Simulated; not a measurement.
Someone proposes this structure and relaxes it. H7Si3 (intended: SMILES [SiH3][SiH][SiH3]), all coordinates scaled by 1.25.

```xyz
10

Si     2.5047     0.3285     0.1816
Si     0.0306    -0.3093    -1.1214
Si    -2.5286    -0.0420     0.1404
H      3.4588    -1.0410     0.9500
H      2.1455     1.5100     1.5385
H      3.6747     1.1661    -0.9605
H      0.1559    -1.8625    -2.1200
H     -3.4848    -1.5641     0.4850
H     -3.6482     1.0236    -0.8530
H     -2.3086     0.7907     1.7593
```
Charge 0, spin multiplicity 2.

**Question.** Where does a relaxation with B3LYP (VWN5)/def2-TZVP, unrestricted take it?

**Answer.** After 20 energy evaluations the energy has fallen by 144.4 kcal/mol and the intended bonds are there. Against the start, all nine bonds have shortened, among them Si1–Si2 (2.87 → 2.34 Å), Si1–H4 (1.84 → 1.49 Å), Si1–H5 (1.83 → 1.48 Å), Si1–H6 (1.84 → 1.48 Å), Si2–Si3 (2.87 → 2.34 Å), Si2–H7 (1.85 → 1.49 Å), Si3–H8 (1.83 → 1.49 Å), Si3–H9 (1.84 → 1.48 Å). The end point (Cs): minimum.

Final geometry:
```xyz
10

Si     2.0011     0.2067     0.2115
Si     0.0024     0.1086    -0.9994
Si    -2.0148    -0.0314     0.1757
H      2.3114    -1.0746     0.8987
H      1.8946     1.2727     1.2374
H      3.1250     0.5284    -0.7019
H      0.0700    -0.8638    -2.1254
H     -2.1898    -1.3463     0.8472
H     -3.1524     0.1697    -0.7553
H     -2.0475     1.0301     1.2114
```

At the end point <S²> = 0.75. Bonds are judged by distance (1.2 times the sum of covalent radii, 1.32 for bridging hydrogen, 1.5 where pieces are held stiffly; atoms across a flat four-ring of two O, N, S or halogen bridges, and doubly bridged s-block atoms, are not joined).
